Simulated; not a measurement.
Relaxing a trial structure of C2HF3Ti

The starting geometry of this gas-phase triplet was optimised with GFN2-xTB.

```xyz
7

C    -0.2827    0.0379   -1.2649
C    -0.3339   -1.1854   -0.8938
F    -0.4455    0.7677   -2.3487
F     1.8163    0.6551    0.7206
F    -1.1073    0.9926    1.4031
Ti    0.1986    0.0542    0.7758
H     0.2157   -1.3902    1.5623
```

Problem. Where would you expect an optimisation with PBE0-D4/def2-SVP to take it?

Solution. It rearranges, giving a structure given below by its coordinates. Contacts that open: Ti6–H7 (1.64 → 3.04 Å). Contacts that close: C2–H7 (2.53 → 1.09 Å).

The energy falls by 3.47 eV over 21 steps:

```csv
step,E − E(last) (eV)
1,3.473
3,2.483
5,1.542
8,0.434
10,0.348
12,0.286
14,0.230
17,0.002
19,0.000
21,0.000
```

Final geometry (Å):

```
atom    x (Å)    y (Å)    z (Å)
   C  -0.2732  -0.1747  -1.1290
   C  -0.1818  -1.1039  -0.2766
   F  -0.5115   0.2177  -2.3433
   F   1.9988   1.0378   1.0883
   F  -1.0188   1.3881   1.7954
  Ti   0.2868   0.7220   0.8181
   H  -0.2391  -2.1550   0.0014
```

Frequencies at the end are all real (lowest 48 cm⁻¹). Open shells are spin-unrestricted. The triplet needn't be the ground state. Run with an electronic-structure code, 79 s on 2 threads of Intel(R) Xeon(R) 6975P-C (Granite Rapids), on a shared host.
